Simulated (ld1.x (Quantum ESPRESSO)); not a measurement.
## Building the RRKJ potential for neptunium (BP86, scalar-relativistic).

ld1.x (Quantum ESPRESSO) 7.5 input, shortened:

```
&input
   title='Np', zed=93., rel=1, dft='BP', iswitch=3,
   config='[Rn] 5f4 6d1 7s2 7p0'
 /
 &inputp
   pseudotype=2, tm=.false., lloc=1,
   nlcc=.true., rcore=1.05
 /
4
6S  1  0   2.00   0.00  2.15  2.15  0.0
6D  3  2   1.00   0.00  2.45  2.45  0.0
5F  4  3   4.00   0.00  1.30  1.30  0.0
6P  2  1   6.00   0.00  2.75  2.75  0.0
 &test
   configts(1)='5f4 6s2 6p6 6d1 7s2 7p0'
 /
```

Occupied shells without a wave of their own: 7s. They enter only through the test configuration that unscreens the potential, and ld1.x also counts them in the model core charge.

All-electron outer shells of the reference configuration (BP86, scalar-relativistic, ld1.x):

| shell | level (eV) | outermost node (bohr) | outermost maximum (bohr) |
| --- | --- | --- | --- |
| 5p | -217.49 | 0.40 | 0.69 |
| 5d | -104.75 | 0.42 | 0.78 |
| 6s | -50.07 | 0.76 | 1.32 |
| 6p | -24.09 | 0.87 | 1.58 |
| 7s | -4.45 | 1.71 | 3.42 |
| 5f | -4.37 | 0.43 | 1.02 |
| 6d | -2.39 | 1.05 | 2.38 |
| 7p | -1.21 | 2.17 | 4.92 |

What the tests gave:

```json
{
 "Configuration tests": "no test is counted, since the test run did not reproduce the reference configuration"
}
```

An occupied level of the Bessel-basis test differs from the generator's by 0.02 Ry, so cutoffs and ghosts were not judged. The potential misses its own reference levels by up to 3.9 eV, so it is not fit for use. ld1.x takes every shell without a wave as core, so the model core holds the 7s electrons as well and exchange and correlation see them twice. This cancels in the reference configuration, but the file is broken for other ones, and its errors say nothing about a proper core correction.

Generation and tests took about 7.3 s on one core of a shared server CPU.
